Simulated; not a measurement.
Values are calculated unless marked as measured or tabulated.
Ru, configuration [Kr] 4d7 5s1.

Level of theory: Dirac Kohn-Sham, PBE, spin-unpolarised, spherical densities, point nucleus; open shells are shared between the two j in proportion to 2j + 1 (a radial shooting solver on a logarithmic mesh with Libxc functionals).

Energy parts (eV):
part                       energy
total                 -123309.485
kinetic                128320.092
electron-nucleus      -298306.356
Hartree                 50313.537
exchange-correlation    -3636.758

Orbitals (lengths in bohr, moments of r in powers of bohr; r(max) is where P^2 peaks):
orbital,occ.,eigenvalue (eV),r(max),<r^4>,<1/r>,<r>,small-component weight
1s1/2,2,-21926.15,0.02171,5.908e-06,45.88,0.03343,2.58e-02
2s1/2,2,-3151.805,0.1230,0.001074,10.49,0.1453,5.35e-03
2p1/2,2,-2912.227,0.09548,0.0007079,10.47,0.1236,5.35e-03
2p3/2,4,-2781.302,0.09947,0.0008016,9.921,0.1284,5.16e-03
3s1/2,2,-555.0661,0.3618,0.05312,3.625,0.4024,1.46e-03
3p1/2,2,-462.1365,0.3486,0.05397,3.527,0.3956,1.40e-03
3p3/2,4,-439.9229,0.3581,0.05973,3.393,0.4063,1.35e-03
3d3/2,4,-275.4896,0.2995,0.05850,3.216,0.3821,1.24e-03
3d5/2,6,-271.1620,0.3023,0.06043,3.181,0.3856,1.22e-03
4s1/2,2,-76.3306,0.9147,2.102,1.350,1.019,3.47e-04
4p1/2,2,-48.7137,0.9664,3.166,1.227,1.108,2.95e-04
4p3/2,4,-45.3350,0.9912,3.553,1.186,1.139,2.81e-04
4d3/2,2.8,-5.3981,1.206,30.08,0.8174,1.685,1.45e-04
4d5/2,4.2,-5.0765,1.219,32.75,0.8046,1.714,1.41e-04
5s1/2,1,-4.2401,2.736,306.4,0.3789,3.390,3.23e-05

The highest occupied level is 5s1/2 at -4.240 eV. The density falls to 0.001 e/bohr^3 at r = 4.50 bohr. Summed over all electrons, <r^2> = 53.40 bohr^2, which gives a Langevin (diamagnetic) susceptibility term of -42.3 x 10^-6 cm^3/mol.

Time and hardware: the run behind this took 0.13 s of wall time on one thread (processor not recorded).
